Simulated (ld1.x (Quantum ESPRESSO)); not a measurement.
## Pseudopotential generation for lanthanum (La): RRKJ, PBE, scalar-relativistic.

Input for ld1.x (Quantum ESPRESSO) 7.5:

```
&input
   title='La', zed=57., rel=1, dft='PBE', iswitch=3,
   config='[Xe] 4f0 5d1 6s1 6p0',
   nld=4, rlderiv=2.90, eminld=-5.0, emaxld=5.0, deld=0.02
 /
 &inputp
   pseudotype=2, tm=.false., lloc=-1, rcloc=1.10,
   nlcc=.false.,
   file_pseudopw='La.UPF', file_wfcaegen='ae.wfc', file_wfcncgen='nc.wfc', file_beta='beta', file_chi='chi'
 /
4
5S  1  0   2.00   0.00  1.45  1.45  0.0
5P  2  1   6.00   0.00  2.00  2.00  0.0
5D  3  2   1.00   0.00  2.65  2.65  0.0
4F  4  3   0.00   0.00  1.75  1.75  0.0
 &test
   configts(1)='4f0 5s2 5p6 5d1 6s1 6p0'
 /
```

Command:

```bash
ld1.x < La.in > La.out
```

Output (shortened: banner, matrices, multipoles, cross overlaps and the repeated all-electron block are left out):

```
[... start of the log left out ...]
     s(1S/1S) =  1.000000  <r> =   0.0251  <r2> =    0.0009  r(max) =   0.0161
     s(2S/2S) =  1.000000  <r> =   0.1074  <r2> =    0.0136  r(max) =   0.0914
     s(2P/2P) =  1.000000  <r> =   0.0942  <r2> =    0.0108  r(max) =   0.0729
     s(3S/3S) =  1.000000  <r> =   0.2852  <r2> =    0.0929  r(max) =   0.2610
     s(3P/3P) =  1.000000  <r> =   0.2832  <r2> =    0.0930  r(max) =   0.2546
     s(4S/4S) =  1.000000  <r> =   0.6542  <r2> =    0.4826  r(max) =   0.6108
     s(4P/4P) =  1.000000  <r> =   0.6931  <r2> =    0.5459  r(max) =   0.6341
     s(3D/3D) =  1.000000  <r> =   0.2600  <r2> =    0.0797  r(max) =   0.2111
     s(5S/5S) =  1.000000  <r> =   1.5563  <r2> =    2.7190  r(max) =   1.4112
     s(5P/5P) =  1.000000  <r> =   1.7991  <r2> =    3.6618  r(max) =   1.5792
     s(4D/4D) =  1.000000  <r> =   0.7675  <r2> =    0.6830  r(max) =   0.6750
     s(4F/4F) =  1.000000  <r> =   1.1689  <r2> =    1.8141  r(max) =   0.7460
     s(5D/5D) =  1.000000  <r> =   2.7648  <r2> =    8.9728  r(max) =   2.1857
     s(6S/6S) =  1.000000  <r> =   4.0544  <r2> =   18.4176  r(max) =   3.6037
     s(6P/6P) =  1.000000  <r> =   5.0595  <r2> =   28.7006  r(max) =   4.4569

     ------------------------ End of All-electron run ------------------------

     --------------------- Generating NC pseudopotential ---------------------

      Generating local potential from pseudized AE potential:
      Matching radius rcloc =   1.1000

      Local pseudo, rcloc= 1.113 Estimated cut-off energy=    19.75 Ry
     Message from routine compute phi:
     negative determinant

      ld=  -0.168793 f2ae -2.610919 faenor  0.448705
           0        1254        1253   100.17801287286858

 %%%%%%%%%%%%%%%%%%%%%%%%%%%%%%%%%%%%%%%%%%%%%%%%%%%%%%%%%%%%%%%%%%%%%%%%%%%%%%
     Error in routine compute_chi (1):
     n is too large
 %%%%%%%%%%%%%%%%%%%%%%%%%%%%%%%%%%%%%%%%%%%%%%%%%%%%%%%%%%%%%%%%%%%%%%%%%%%%%%

     stopping ...
```

The run stopped because the Bessel-function wave could not be built (negative determinant in compute_phi), and the routine for χ then failed on it.

The run took about 0.1 s on one core of a shared server CPU.
